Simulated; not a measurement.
Reactions of CH₅SSb (`[CH3][SbH][SH]`).

Calculated with an electronic-structure code (gas phase, PBE0-D4/def2-TZVP geometries, no zero-point term in ΔE). CCSD(T)/CBS adds triple-zeta CCSD(T) − MP2 to the extrapolated MP2 energy (def2 sets, frozen cores). This one scheme is used for every species. def2 core potentials past Kr. For Ga, Sb, Sn, W outer-core shells are correlated without core-valence functions, which leaves a few kJ/mol of doubt a bond. Scalar relativity is left out up to krypton. One conformer a species, not always the lowest.

(1) Order these by ΔE at CCSD(T)/CBS, lowest first. (Best estimate.)
A. `[CH3][SbH][SH]` + `CCCC(C)=O` → `[CH3][SbH][C](C)=O` + `CCCS`
B. `[CH3][SbH][SH]` + `[SiH3]C1C=N1` → `[CH3][SbH][SiH3]` + `SC1C=N1`
C. `[CH3][SbH][SH]` + CH₃OH → `[CH3][SbH][CH2]O` + H₂S
D. `[CH3][SbH][SH]` + `[OH][Ga]([SH])[SH]` → `[CH3][SbH][OH]` + `[SH][Ga]([SH])[SH]`
E. `[CH3][SbH][SH]` + `[NH2][W](=[O])([OH])=[S]` → `C[O][W]([NH2])(=[O])=[S]` + `[SH][SbH2]`
F. `[CH3][SbH][SH]` + `O[CH2][SnH2][Cl]` → `[CH3][SbH][CH2]O` + `[SH][SnH2][Cl]`
G. `[CH3][SbH][SH]` + `[AlH2][O]C[SiH2][SiH3]` → `[CH3][Sb]([SiH3])[SH]` + `[AlH2][O]C[SiH3]`

Largest T1 diagnostic: 0.022, for `[NH2][W](=[O])([OH])=[S]`.

## Answers

(1) G (-0.38 eV), F (-0.11 eV), D (+0.10 eV), B (+0.51 eV), E (+0.73 eV), C (+0.83 eV), A (+1.00 eV).

Wall times of runs on species here: PBE0-D4/def2-TZVP vibrational analysis (14 runs), 2.9 s to 3.6 min each. They ran on 2 to 4 threads of various AMD EPYC and Arm Neoverse processors (where recorded), plus one NVIDIA H100 GPU for one of the runs. Some shared hosts and GPUs; development build.
